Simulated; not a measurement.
Name a neutral molecule of B, C, Cl, Si and H with HOMO energy (ωB97M-V/def2-TZVPP) between -10.15 and -9.85 eV and HOMO energy (PBE/def2-TZVPP) between -6.60 and -6.30 eV (PBE0-D4/def2-TZVP geometry).

`C[SiH2]BCl` (-9.92 eV, -6.50 eV); `B[SiH2]CCl` (-9.92 eV, -6.55 eV); `CB(Cl)B[SiH3]` (-9.95 eV, -6.53 eV); `C[SiH2]BCCl` (-9.91 eV, -6.50 eV); `CBC([SiH3])Cl` (-10.11 eV, -6.57 eV). Other molecules can fit too; these were computed, each in one conformer that needn't be the lowest.

Wall times of runs on species here: PBE0-D4/def2-TZVP vibrational analysis (2 runs), 98 s to 2.9 min each. They ran on 2 threads of Arm Neoverse V2 or Intel Xeon Platinum 8581C. Shared hosts; development build.
